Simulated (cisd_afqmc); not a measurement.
Input (AFQMC/CISD/cc-pVDZ; cisd_afqmc is a phaseless AFQMC code with CISD trial states that reads the integrals written by the unnamed code):

Unnamed-code input:
```python
import cisd_afqmc

open("ham.yaml", "w").write("""\
crystal:
  periodic: [false, false, false]
  atoms:
    - {symbol: Ga, position_ang: [1.30734556, -0.00253285, 0.00103619]}
    - {symbol: Ga, position_ang: [-1.30734556, 0.00253285, -0.00103619]}
    - {symbol: H, position_ang: [0.00227675, 1.17704282, 0.00461314]}
    - {symbol: H, position_ang: [1.95707770, -0.00932502, 1.41339379]}
    - {symbol: H, position_ang: [1.95933715, 0.00173737, -1.41028968]}
    - {symbol: H, position_ang: [-0.00227675, -1.17704282, -0.00461314]}
    - {symbol: H, position_ang: [-1.95933715, -0.00173737, 1.41028968]}
    - {symbol: H, position_ang: [-1.95707770, 0.00932502, -1.41339379]}
basis:
  gaussian:
    orbitals: cc-pVDZ
magnetization: {spin_polarized: false}
correlation: {method: ccsd, electrons: outside_noble_gas, hamiltonian_folder: ham}
""")
rep = cisd_afqmc.dft("ham.yaml")
e_ccsd = rep["correlation"]["coupled_cluster"]["energy"]["hartree"]
out = cisd_afqmc.run("ham", e_ccsd, trial="CISD", walkers=100, populations=8, threads=8, dt=0.005, steps=40, early=24, settle=10, least=32,
    cut=5e-5, rank_cut=2e-4, target=0.0004, seconds=1500, seed=1, memory=17280, gpu=False)
```

Output:

```
orbitals 56, occupied [6], factors 364 of 900, rank of the doubles 108 of 300
E(HF) = -3849.881784
E(CCSD) on the cut factors = -3850.092515, shift to the whole factors -0.000011
Energy of the trial state on the determinant = -3850.092409
  tau behind 7.2 of longer steps, mean of the populations' last blocks
   2.0  -3850.09681
   4.0  -3850.09681
   6.0  -3850.09642
   8.0  -3850.09708
blocks 380 (0 outliers left out), error by blocks joined: 1: 0.00007, 2: 0.00010, 4: 0.00013, 8: 0.00016, 16: 0.00018
E(AFQMC/CISD) = -3850.09688 +/- 0.00018
```
